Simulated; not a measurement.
Values are calculated unless marked as measured or tabulated.
Correlation energies from several functionals, in hartree. Species: Ac3+ [Rn]; As [Ar] 3d10 4s2 4p3; Cr [Ar] 3d5 4s1; Mn [Ar] 3d5 4s2. Code: a radial shooting solver on a logarithmic mesh with Libxc functionals. Model: non-relativistic Kohn-Sham, r2SCAN, spin-polarised, spherical densities, point nucleus; meta-GGA in the generalised Kohn-Sham scheme. Every spin shell is full or empty, so the densities are truly spherical. Functionals are evaluated on that one density, not self-consistently.

functional     Ac3+       As        Cr       Mn
PW92        -9.1862  -2.9280   -1.9384  -2.0520
VWN5        -9.2224  -2.9421   -1.9482  -2.0620
PZ          -9.1974  -2.9223   -1.9282  -2.0411
Wigner      -4.6734  -1.6711   -1.1094  -1.2113
PBE         -5.4278  -1.5601  -0.98538  -1.0429
PBEsol      -6.0665  -1.7862   -1.1373  -1.2051
LYP         -4.7385  -1.5569   -1.0087  -1.0837
PW91        -5.8230  -1.6936   -1.0755  -1.1381
AM05        -8.6722  -2.7032   -1.7768  -1.8797
OP (B88)    -4.6588  -1.4968  -0.96855  -1.0363
TPSS        -5.4254  -1.5628  -0.98554  -1.0472
revTPSS     -5.4680  -1.5879   -1.0043  -1.0689
B95         -6.7827  -1.8599   -1.1552  -1.2334

Time and hardware: 4 timed runs behind this took 0.35 to 0.7 s of wall time each, on one thread (processor not recorded).
